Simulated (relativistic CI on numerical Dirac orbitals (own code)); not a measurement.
## Line list: Forbidden lines, No8+

These numbers are calculated, not measured: Dirac-Coulomb-Breit CI, KLI orbitals optimised for each configuration, model QED, unscaled Slater integrals (own radial code, finite nucleus).

Configurations in the expansion (outside the closed core [Xe] 4f14 5d10): 5f8.6s2.6p6, 5f9.6s2.6p5, 5f7.6s2.6p6.6d, 5f9.6s.6p6, 5f8.6s.6p6.7s, 5f10.6p6, 5f11.6p5, 5f6.6s2.6p6.7s2, 5f5.6s2.6p6.6d.7s2. Double excitations out of closed p, d and f shells are left out; levels of such configurations are missing from the list, as are those of other unlisted configurations, and high levels can miss mixing partners.

| λ vac (nm) | Lower | Upper | Type | A (s⁻¹) | E lower (cm⁻¹) | E upper (cm⁻¹) |
| --- | --- | --- | --- | --- | --- | --- |
| 347.47 | 5f9.6s2.6p5 7I_9 [1] | 5f9.6s2.6p5 3L_9 [24] | M1 | 2.22e+02 | 0.0 | 28779.7 |
| 417.59 | 5f8.6s2.6p6 7F_6 [2] | 5f8.6s2.6p6 7F_6 [16] | M1 | 2.08e+02 | 757.3 | 24704.0 |
| 508.63 | 5f9.6s2.6p5 5G_6 [8] | 5f9.6s2.6p5 7G_6 [33] | M1 | 4.10e+01 | 13432.5 | 33093.0 |
| 543.77 | 5f9.6s2.6p5 5G_6 [8] | 5f9.6s2.6p5 5F_5 [31] | M1 | 1.26e+01 | 13432.5 | 31822.6 |
| 563.92 | 5f9.6s2.6p5 7H_8 [6] | 5f9.6s2.6p5 7H_7 [29] | M1 | 1.18e+02 | 13239.0 | 30972.1 |
| 569.06 | 5f9.6s2.6p5 7G_7 [7] | 5f9.6s2.6p5 7H_7 [29] | M1 | 1.11e+01 | 13399.2 | 30972.1 |
| 570.14 | 5f9.6s2.6p5 5G_6 [8] | 5f9.6s2.6p5 7H_7 [29] | M1 | 8.91e+00 | 13432.5 | 30972.1 |
| 583.06 | 5f9.6s2.6p5 7I_9 [1] | 5f9.6s2.6p5 7I_8 [10] | M1 | 2.10e+02 | 0.0 | 17150.8 |
| 597.35 | 5f9.6s2.6p5 7G_7 [7] | 5f9.6s2.6p5 5G_6 [27] | M1 | 3.84e+00 | 13399.2 | 30139.7 |
| 597.69 | 5f8.6s2.6p6 7F_2 [5] | 5f8.6s2.6p6 7F_2 [25] | M1 | 3.55e+00 | 12680.2 | 29411.3 |
| 598.54 | 5f9.6s2.6p5 5G_6 [8] | 5f9.6s2.6p5 5G_6 [27] | M1 | 5.28e-01 | 13432.5 | 30139.7 |
| 661.50 | 5f9.6s2.6p5 5G_6 [8] | 5f9.6s2.6p5 5G_5 [22] | M1 | 1.07e+02 | 13432.5 | 28549.8 |
| 694.38 | 5f9.6s2.6p5 7G_7 [7] | 5f9.6s2.6p5 7H_6 [21] | M1 | 9.17e+01 | 13399.2 | 27800.5 |
| 719.21 | 5f9.6s2.6p5 7H_8 [6] | 5f9.6s2.6p5 7G_7 [20] | M1 | 3.23e+01 | 13239.0 | 27143.2 |
| 727.59 | 5f9.6s2.6p5 7G_7 [7] | 5f9.6s2.6p5 7G_7 [20] | M1 | 1.49e+01 | 13399.2 | 27143.2 |
| 729.36 | 5f9.6s2.6p5 5G_6 [8] | 5f9.6s2.6p5 7G_7 [20] | M1 | 9.13e+00 | 13432.5 | 27143.2 |
| 755.34 | 5f9.6s2.6p5 7I_9 [1] | 5f9.6s2.6p5 7H_8 [6] | M1 | 6.21e+00 | 0.0 | 13239.0 |
| 768.57 | 5f8.6s2.6p6 7F_3 [9] | 5f8.6s2.6p6 7F_2 [25] | M1 | 6.68e+01 | 16400.0 | 29411.3 |
| 790.74 | 5f9.6s2.6p5 5G_6 [8] | 5f9.6s2.6p5 7G_5 [18] | M1 | 7.63e+00 | 13432.5 | 26079.0 |
| 794.81 | 5f8.6s2.6p6 7F_5 [4] | 5f8.6s2.6p6 7F_6 [16] | M1 | 5.21e+00 | 12122.3 | 24704.0 |
| 804.83 | 5f9.6s2.6p5 5G_6 [11] | 5f9.6s2.6p5 5F_5 [31] | M1 | 1.56e+01 | 19397.7 | 31822.6 |
| 859.93 | 5f9.6s2.6p5 7I_8 [10] | 5f9.6s2.6p5 3L_9 [24] | M1 | 4.83e+00 | 17150.8 | 28779.7 |
| 879.89 | 5f8.6s2.6p6 7F_6 [2] | 5f8.6s2.6p6 7F_5 [4] | M1 | 5.44e+01 | 757.3 | 12122.3 |
| 930.92 | 5f9.6s2.6p5 5G_6 [11] | 5f9.6s2.6p5 5G_6 [27] | M1 | 2.30e+00 | 19397.7 | 30139.7 |
| 960.31 | 5f9.6s2.6p5 7H_8 [6] | 5f9.6s2.6p5 5H_7 [15] | M1 | 3.63e+00 | 13239.0 | 23652.4 |
| 975.30 | 5f9.6s2.6p5 7G_7 [7] | 5f9.6s2.6p5 5H_7 [15] | M1 | 2.61e+00 | 13399.2 | 23652.4 |
| 978.49 | 5f9.6s2.6p5 5G_6 [8] | 5f9.6s2.6p5 5H_7 [15] | M1 | 2.21e+00 | 13432.5 | 23652.4 |
| 979.76 | 5f9.6s2.6p5 5F_5 [12] | 5f9.6s2.6p5 5G_6 [27] | M1 | 1.84e+00 | 19933.2 | 30139.7 |
| 1000.8 | 5f9.6s2.6p5 7I_8 [10] | 5f9.6s2.6p5 7G_7 [20] | M1 | 1.09e+01 | 17150.8 | 27143.2 |
| 1059.2 | 5f9.6s2.6p5 5H_7 [15] | 5f9.6s2.6p5 7G_6 [33] | M1 | 2.45e+01 | 23652.4 | 33093.0 |
| 1072.5 | 5f8.6s2.6p6 7F_1 [13] | 5f8.6s2.6p6 7F_2 [25] | M1 | 1.68e+01 | 20087.7 | 29411.3 |
| 1092.6 | 5f9.6s2.6p5 5G_6 [11] | 5f9.6s2.6p5 5G_5 [22] | M1 | 5.96e+00 | 19397.7 | 28549.8 |
| 1105.5 | 5f8.6s2.6p6 5D_4 [3] | 5f8.6s2.6p6 7F_3 [9] | M1 | 4.44e+01 | 7354.4 | 16400.0 |
| 1142.8 | 5f9.6s2.6p5 5F_5 [12] | 5f9.6s2.6p5 7D_4 [23] | M1 | 6.58e+00 | 19933.2 | 28683.7 |
| 1271.1 | 5f9.6s2.6p5 5F_5 [12] | 5f9.6s2.6p5 7H_6 [21] | M1 | 5.64e+00 | 19933.2 | 27800.5 |
| 1350.0 | 5f8.6s2.6p6 7F_2 [5] | 5f8.6s2.6p6 7F_1 [13] | M1 | 3.70e+01 | 12680.2 | 20087.7 |
| 1440.6 | 5f9.6s2.6p5 3D_3 [17] | 5f9.6s2.6p5 7F_4 [32] | M1 | 1.49e+00 | 25119.8 | 32061.2 |
| 1496.7 | 5f9.6s2.6p5 5G_6 [11] | 5f9.6s2.6p5 7G_5 [18] | M1 | 8.60e+00 | 19397.7 | 26079.0 |
| 1538.1 | 5f9.6s2.6p5 7I_8 [10] | 5f9.6s2.6p5 5H_7 [15] | M1 | 7.97e+00 | 17150.8 | 23652.4 |
| 1541.5 | 5f9.6s2.6p5 5H_7 [15] | 5f9.6s2.6p5 5G_6 [27] | M1 | 1.55e+00 | 23652.4 | 30139.7 |
| 1667.1 | 5f9.6s2.6p5 7G_7 [7] | 5f9.6s2.6p5 5G_6 [11] | M1 | 2.39e+00 | 13399.2 | 19397.7 |
| 1671.6 | 5f9.6s2.6p5 7G_5 [18] | 5f9.6s2.6p5 7F_4 [32] | M1 | 8.48e+00 | 26079.0 | 32061.2 |
| 2097.3 | 5f8.6s2.6p6 5D_4 [3] | 5f8.6s2.6p6 7F_5 [4] | M1 | 2.70e+00 | 7354.4 | 12122.3 |
| 2688.3 | 5f8.6s2.6p6 7F_2 [5] | 5f8.6s2.6p6 7F_3 [9] | M1 | 2.39e+00 | 12680.2 | 16400.0 |
| 2851.8 | 5f9.6s2.6p5 7G_4 [19] | 5f9.6s2.6p5 7G_3 [28] | M1 | 1.39e+00 | 26835.3 | 30341.8 |

Terms are leading LS components. Brackets give the number of a level in order of energy, since labels repeat. The list gives strong lines, with weight on those to low levels, among the lowest 400 of 8639 levels, so that lines to higher ones, which can be the strongest, are missing. Levels whose partners in the same complex of configurations lie outside the list can be far off, and so can their lines. Rates are taken at the computed energies, electric ones in the length gauge.

At this charge configurations can still be misplaced by up to about 7 % of their energy. Terms inside the open d or f shell come out 10 to 20 % too wide with unscaled integrals. Levels and lines within the n = 5 or 6 shells can be off by up to 10 % or somewhat more, and those that change n by about 2 %, since core polarisation is missing. Levels that differ in their count of f electrons can be misplaced by several ten thousand cm⁻¹, since the correlation energy of f electrons is missing or only estimated; rates across such gaps can be off by orders of magnitude. The computed lowest level isn't the tabulated ground level, which NIST ASD gives as 5f8 7F6.

LS names give the leading component of a level, which can be under half, so a name can repeat, a term be missing and a line seem to break the LS rules.

Timing: the calculation behind this took 14 s (wall time) on one thread of Arm Neoverse V1. The host was shared, so the time is rough.
